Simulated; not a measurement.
Species: Th+. Configuration: [Rn] 6d1 7s2. All-electron calculation, scalar-relativistic Kohn-Sham, BLYP, spin-unpolarised, spherical densities, finite nucleus; Fermi nuclear charge, rms radius 5.7848 fm. Program: a radial shooting solver on a logarithmic mesh with Libxc functionals.

Normalised radial functions P(r) = r R(r), r in bohr:

```
   r/bohr * 6s, o 6p, + 7s (the largest magnitude, 0.955, reaches the edge; | marks zero, & curves that meet)
 0.001688                             o+*
 0.002324                             o+ *
 0.003176                             o+ *
 0.004373                             |&  *
 0.005974                             |&  *
 0.008228                             |& *
  0.01124                             |+&
  0.01548                             &  o
  0.02115                           *+|   o
  0.02912                        *  + |    o
  0.03978                        *  + |   o
  0.05479                          * +|o
  0.07485                          o  |+ *
   0.1031                       o     |  +   *
   0.1408                        o    | +  *
   0.1939                        *  + |  o
   0.2649                  *      +   |        o
   0.3648                            *+   o
   0.4984                    o        |    +        *
   0.6864                o            |   +      *
   0.9377                  *     +    |o
    1.291  *                 +        |                  o
    1.764      *                     +|                        o
     2.43                  *          |           +   o
    3.319                          *  |      o         +
    4.571                             *o           +
    6.245                             &     +
      8.6                             &+
    11.75                             &
```

6s: eigenvalue -53.072 eV, 5 radial nodes at r = 0.0160, 0.0655, 0.168, 0.372, 0.814 bohr, <r> = 1.53 bohr, 90 % of the charge inside 2.17 bohr. 6p: eigenvalue -30.380 eV, 4 radial nodes at r = 0.0612, 0.174, 0.404, 0.925 bohr, <r> = 1.86 bohr, 90 % of the charge inside 2.67 bohr. 7s: eigenvalue -9.945 eV, 6 radial nodes at r = 0.0160, 0.0655, 0.168, 0.369, 0.790, 1.80 bohr, <r> = 3.73 bohr, 90 % of the charge inside 5.33 bohr.

Cost: the calculation behind this took 0.18 s of wall time on one thread (processor not recorded).
